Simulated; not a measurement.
Reactions of `C[SiH2]SSC`.

Program: an electronic-structure code. Geometries: PBE0-D4/def2-TZVP. ΔE: electronic, gas phase. CCSD(T)/CBS adds triple-zeta CCSD(T) − MP2 to the extrapolated MP2 energy (def2 sets, frozen cores). Functionals use def2-TZVPP. def2 core potentials past Kr. For Br, Sn outer-core shells are correlated without core-valence functions, which leaves a few kJ/mol of doubt a bond. Scalar relativity is left out up to krypton. Each species was taken in one conformer, which may not be the lowest.

| reaction | ωB97M-V (kJ/mol) | PBE0-D4 (kJ/mol) | CCSD/CBS(def2) (kJ/mol) | CCSD(T)/CBS(def2) (kJ/mol) |
| --- | --- | --- | --- | --- |
| `C[SiH2]SSC` + `O=C=N[SiH](F)Cl` → `C[Si](F)(Cl)N=C=O` + `C[SiH2]SS` | -58 | -55 | -55 | -54 |
| `C[SiH2]SSC` + `OC(F)(F)F` → `C[SiH2]OC(F)(F)F` + `CSS` | -32 | -19 | -33 | -29 |
| `C[SiH2]SSC` + HBr → `C[SiH2]Br` + `CSS` | -35 | -32 | -38 | -34 |
| `C[SiH2]SSC` + `CCS` → `CCSC` + `CSS[SiH3]` | 55 | 53 | 54 | 53 |
| `C[SiH2]SSC` + `S[SiH2][SnH3]` → `C[SiH2][SiH2]S` + `CS[S][SnH3]` | 32 | 27 | 28 | 28 |
| `C[SiH2]SSC` + `N[SiH]([SiH3])Cl` → `CN[SiH]([SiH3])Cl` + `C[SiH2]SS` | 42 | 42 | 42 | 44 |
| `C[SiH2]SSC` + `[SiH3]SS` → `C[SiH2]SS` + `CSS[SiH3]` | 0 | 0 | 0 | 0 |
| `C[SiH2]SSC` + `COB[SiH3]` → `C[SiH2]OB[SiH3]` + `CSSC` | -71 | -63 | -76 | -73 |
| `C[SiH2]SSC` + `[SiH3]S` → `C[SiH2][SiH2]S` + `CSS` | 66 | 55 | 64 | 64 |
| `C[SiH2]SSC` + `BBr` → `C[SiH2]BBr` + `CSS` | 83 | 77 | 80 | 81 |

Largest T1 diagnostic: 0.014, for `COB[SiH3]`.

Wall times of runs on species here (2 to 14 atoms): PBE0-D4/def2-TZVPP single point (24 runs), 0.5 to 9.5 s each on 2 to 4 threads, plus one NVIDIA H100 GPU for 3 of the runs; PBE0-D4/def2-TZVP vibrational analysis (22 runs), 3.5 s to 9.3 min each on 2 to 4 threads, plus one NVIDIA H100 GPU for 2 of the runs. They ran on various AMD EPYC, Arm Neoverse and Intel Xeon processors (where recorded). Some hosts and some GPUs were shared, so the times are rough. The program was a development build.
